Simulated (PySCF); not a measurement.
A homologous series of growing length: n-germane amino/formyl. Isolated molecules, 0 K electronic values unless said otherwise. One relaxed conformer stands for each flexible species; it need not be the lowest. Strings in code marks are SMILES.

Computed with PBE0-D4/def2-TZVP // PBE0-D4/def2-SVP (PySCF). 

```json
[
 {"n": "2", "species": "`[NH2][GeH2][GeH2][CH]=O`", "HOMO (eV)": "-6.92"},
 {"n": "3", "species": "`[NH2][GeH2][GeH2][GeH2][CH]=O`", "HOMO (eV)": "-6.87"},
 {"n": "4", "species": "`[NH2][GeH2][GeH2][GeH2][GeH2][CH]=O`", "HOMO (eV)": "-6.68"},
 {"n": "5", "species": "`[NH2][GeH2][GeH2][GeH2][GeH2][GeH2][CH]=O`", "HOMO (eV)": "-6.67"},
 {"n": "6", "species": "`[NH2][GeH2][GeH2][GeH2][GeH2][GeH2][GeH2][CH]=O`", "HOMO (eV)": "-6.65"}
]
```

Task: Fit the HOMO to a + b/n by least squares and give the limit of the infinite chain.

Result: a = -6.50 eV and b = -0.89 eV, with a largest residual of 0.07 eV. The limit a is a rough one, since it is extrapolated from five short chains whose HOMO doesn't follow 1/n closely.
